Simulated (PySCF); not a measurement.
```xyz
6

O      2.0658    -0.3957     0.0475
Ge     0.8265     0.9156    -0.0141
Al    -1.4861     0.0353     0.0846
H      2.8867    -0.2112    -0.4219
H     -1.7202    -1.5198     0.1956
H     -2.5727     1.1757     0.1084
```

Charge 0, multiplicity 3.

Give the Mulliken and meta-Löwdin atomic charges from PySCF 2.14.0 with B3LYP-D3(BJ)/def2-TZVP.


```
atom  Mulliken (e)  meta-Löwdin (e)
----  ------------  ---------------
O1           -0.54            -0.69
Ge2           0.16             0.32
Al3           0.26             0.27
H4            0.31             0.34
H5           -0.09            -0.12
H6           -0.10            -0.12
```
